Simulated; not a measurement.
One composition, many first guesses: C2H11NSi2, drawn as CC[SiH2][SiH2]N. Multiplicity 1 throughout.

Start A:

```xyz
16

C      3.4832    -0.0455     0.0446
C      1.6319    -0.0134     0.0791
Si    -0.2388     0.0514    -0.0592
Si    -2.1155    -0.0100    -0.0592
N     -3.8551     0.0575    -0.0415
H      3.5202    -1.1036    -0.0587
H      3.4734     1.0948    -0.0213
H      4.6508     0.0109    -0.0693
H      1.4823    -1.1223     0.0652
H      1.6277     1.1159    -0.0278
H     -0.1592     1.4474     0.0595
H     -0.2943    -1.4759     0.0175
H     -2.1368     1.4192    -0.0231
H     -2.1374    -1.4981     0.0339
H     -4.4669    -0.8698     0.0284
H     -4.4655     0.9415     0.0319
```
Charge 0, spin multiplicity 1.

The numbers are results of PBE0/def2-TZVP, restricted, not measurements.

```
                                                                                      start  first stationary point  final structure  point group; torsions C1-C2-Si3-Si4, C2-Si3-Si4-N5, H6-C1-C2-Si3 (°)  ΔE (kcal/mol)
-  ----------------------------------------------------------------------------------------  ----------------------  ---------------  --------------------------------------------------------------------  -------------
A                                                      flat 2D drawing with 0.05 A of noise                 minimum       same bonds                                                      C1; 64, -64, -59            0.0
B         torsions set: C1-C2-Si3-Si4 = 60 deg, C2-Si3-Si4-N5 = 0 deg, H6-C1-C2-Si3 = 0 deg                 minimum       same bonds                                                        C1; 65, 61, 59            0.8
C                                                       force-field geometry of the drawing                 minimum       same bonds                                                      C1; 63, 179, -61            0.7
D      torsions set: C1-C2-Si3-Si4 = -60 deg, C2-Si3-Si4-N5 = 0 deg, H6-C1-C2-Si3 = 180 deg                 minimum       same bonds                                                    C1; -64, -61, -179            0.8
E   torsions set: C1-C2-Si3-Si4 = -60 deg, C2-Si3-Si4-N5 = -120 deg, H6-C1-C2-Si3 = 120 deg                 minimum       same bonds                                                    C1; -65, -61, -180            0.8
F  torsions set: C1-C2-Si3-Si4 = -60 deg, C2-Si3-Si4-N5 = -120 deg, H6-C1-C2-Si3 = -120 deg                 minimum       same bonds                                                     C1; -65, -61, -59            0.8
```

ΔE is the electronic energy of the final structure above the lowest one found. Bonds are judged by distance (1.2 times the sum of covalent radii, 1.32 for bridging hydrogen, 1.5 where pieces are held stiffly; atoms across a flat four-ring of two O, N, S or halogen bridges, and doubly bridged s-block atoms, are not joined). A few starts can't show that the lowest structure is among them.
